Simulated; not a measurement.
The dysprosium ion Dy3+, 63 electrons, occupied as [Xe] 4f9.

Calculated with a radial shooting solver on a logarithmic mesh with Libxc functionals: Dirac Kohn-Sham, BLYP, spin-unpolarised, spherical densities, finite nucleus; open shells fill j = l - 1/2 first; Fermi nuclear charge, rms radius 5.2218 fm.

Energy parts (eV):
part                      energy
total                 -331066.49
kinetic                363117.98
electron-nucleus      -814277.74
Hartree                127284.99
exchange-correlation    -7191.72

Orbitals (lengths in bohr, moments of r in powers of bohr; r(max) is where P^2 peaks):
| orbital | occ. | eigenvalue (eV) | r(max) | <r> | small-component weight |
|---|---|---|---|---|---|
| 1s1/2 | 2 | -53628.44 | 0.01337 | 0.02112 | 6.07e-02 |
| 2s1/2 | 2 | -8952.802 | 0.07621 | 0.08922 | 1.35e-02 |
| 2p1/2 | 2 | -8517.415 | 0.05739 | 0.07437 | 1.35e-02 |
| 2p3/2 | 4 | -7716.971 | 0.06342 | 0.08143 | 1.25e-02 |
| 3s1/2 | 2 | -2018.089 | 0.2157 | 0.2341 | 4.31e-03 |
| 3p1/2 | 2 | -1827.925 | 0.2031 | 0.2238 | 4.25e-03 |
| 3p3/2 | 4 | -1661.742 | 0.2157 | 0.2372 | 3.96e-03 |
| 3d3/2 | 4 | -1334.409 | 0.1708 | 0.2096 | 3.84e-03 |
| 3d5/2 | 6 | -1298.121 | 0.1744 | 0.2138 | 3.75e-03 |
| 4s1/2 | 2 | -425.0274 | 0.4942 | 0.5294 | 1.38e-03 |
| 4p1/2 | 2 | -349.9656 | 0.4974 | 0.5397 | 1.30e-03 |
| 4p3/2 | 4 | -312.6816 | 0.5243 | 0.5702 | 1.19e-03 |
| 4d3/2 | 4 | -188.9427 | 0.5291 | 0.6018 | 1.02e-03 |
| 4d5/2 | 6 | -182.1717 | 0.5379 | 0.6125 | 9.92e-04 |
| 4f5/2 | 6 | -34.8504 | 0.5317 | 0.8018 | 6.05e-04 |
| 4f7/2 | 3 | -33.9058 | 0.5367 | 0.8138 | 5.93e-04 |
| 5s1/2 | 2 | -77.9520 | 1.147 | 1.275 | 2.95e-04 |
| 5p1/2 | 2 | -57.0430 | 1.245 | 1.419 | 2.37e-04 |
| 5p3/2 | 4 | -51.8783 | 1.323 | 1.511 | 2.11e-04 |

The highest occupied level is 4f7/2 at -33.906 eV. The density falls to 0.001 e/bohr^3 at r = 3.20 bohr. For comparison, the ionisation energy in NIST's Atomic Spectra Database is 41.2 eV (semi-empirical). In exact Kohn-Sham theory the highest level is minus the ionisation energy, but local and semilocal functionals leave it too shallow, through self-interaction and a potential that decays too fast; potentials with the right tail come closer.

Beside tabulated values, note that spin-unpolarised runs miss the spin-polarisation part of the exchange energy of open shells.

Cost: the calculation behind this needed 0.12 s (wall time) on one thread (processor not recorded).
